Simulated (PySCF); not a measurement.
Intended: CaF (SMILES [F][Ca]), doublet, at a GFN2-xTB geometry (such geometries of metal compounds can be far from the true shape) (the spin is typed, not shown lowest), PySCF with PBE/6-311G**.

Input for PySCF:
```python
from pyscf import gto, scf, dft

mol = gto.Mole()
mol.atom = '''
    Ca   -0.00000000   -0.00000000   -0.57526226
    F     0.00000000    0.00000000    1.27836059
'''
mol.basis = '6-311g**'
mol.spin = 1
mol.verbose = 4
mol.build()

mf = dft.UKS(mol)
mf.xc_code = 'pbe'
mf.kernel()
```

What the program printed (banner, timings and long lists left out):

```
PySCF version 2.14.0

[INPUT] verbose = 4
[INPUT] num. atoms = 2
[INPUT] num. electrons = 29
[INPUT] charge = 0
[INPUT] spin (= nelec alpha-beta = 2S) = 1
[INPUT] symmetry False subgroup None
[INPUT] Mole.unit = angstrom
[INPUT] Symbol           X                Y                Z      unit          X                Y                Z       unit  Magmom
[INPUT]  1 Ca     0.000000000000   0.000000000000  -0.575262260000 AA    0.000000000000   0.000000000000  -1.087088121198 Bohr   0.0
[INPUT]  2 F      0.000000000000   0.000000000000   1.278360590000 AA    0.000000000000   0.000000000000   2.415751403537 Bohr   0.0

nuclear repulsion = 51.3868816224401
number of shells = 25
number of NR pGTOs = 98
number of NR cGTOs = 57
basis = 6-311g**
ecp = {}

******** <class 'pyscf.dft.uks.UKS'> ********
method = UKS
initial guess = minao
damping factor = 0
level_shift factor = 0
DIIS = <class 'pyscf.scf.diis.CDIIS'>
diis_start_cycle = 1
diis_space = 8
diis_damp = 0
SCF conv_tol = 1e-09
SCF conv_tol_grad = None
SCF max_cycles = 50
direct_scf = True
direct_scf_tol = 1e-13
number electrons alpha = 15  beta = 14
XC library pyscf.dft.libxc version 7.1.2
    S. Lehtola, C. Steigemann, M. J. T. Oliveira, and M. A. L. Marques,  SoftwareX 7, 1–5 (2018)
XC functionals = LDA,VWN
    P. A. M. Dirac,  Math. Proc. Cambridge Philos. Soc. 26, 376 (1930)
    F. Bloch,  Z. Phys. 57, 545 (1929)
    S. H. Vosko, L. Wilk, and M. Nusair,  Can. J. Phys. 58, 1200 (1980)
radial grids:
    Treutler-Ahlrichs [JCP 102, 346 (1995); DOI:10.1063/1.469408] (M4) radial grids

becke partition: Becke, JCP 88, 2547 (1988); DOI:10.1063/1.454033
pruning grids: <function nwchem_prune>
grids dens level: 3
symmetrized grids: False
atomic radii adjust function: <function treutler_atomic_radii_adjust>
small_rho_cutoff = 0
<class 'pyscf.dft.uks.UKS'> does not have attributes  xc_code
Set gradient conv threshold to 3.16228e-05
tot grids = 34688
init E= -774.857981668193

cycle= 1 E= -774.931235287219  delta_E= -0.0733  |g|= 0.623  |ddm|= 1.11

cycle= 2 E= -770.758880095627  delta_E= 4.17  |g|= 3.14  |ddm|= 1.72
cycle= 3 E= -775.041366066674  delta_E= -4.28  |g|= 0.148  |ddm|= 1.57
cycle= 4 E= -775.045093590959  delta_E= -0.00373  |g|= 0.0738  |ddm|= 0.221
cycle= 5 E= -775.047304764139  delta_E= -0.00221  |g|= 0.0179  |ddm|= 0.075
cycle= 6 E= -775.047431140076  delta_E= -0.000126  |g|= 0.00268  |ddm|= 0.0146
cycle= 7 E= -775.047433983907  delta_E= -2.84e-06  |g|= 0.000662  |ddm|= 0.00434
cycle= 8 E= -775.047434134215  delta_E= -1.5e-07  |g|= 0.000235  |ddm|= 0.000817
cycle= 9 E= -775.047434153993  delta_E= -1.98e-08  |g|= 8.09e-06  |ddm|= 0.000132
cycle= 10 E= -775.047434154013  delta_E= -2.05e-11  |g|= 1.89e-06  |ddm|= 8.57e-06
Extra cycle  E= -775.047434154014  delta_E= -7.96e-13  |g|= 1.8e-06  |ddm|= 4.29e-06
converged SCF energy = -775.047434154014  <S^2> = 0.7503291  2S+1 = 2.0003291
```

Task: What went wrong, and how is it mended?

Result: The functional was set on a name that is no attribute, so the default LDA ran. The run ends without an error, but with the wrong result: -775.04743 Eh against -777.18813 Eh for the correct input (2.14 Eh). Signs: functional in use LDA,VWN in place of pbe. Mend: mf.xc.
```diff
 mf = dft.UKS(mol)
-mf.xc_code = 'pbe'
+mf.xc = 'pbe'
 mf.kernel()
```
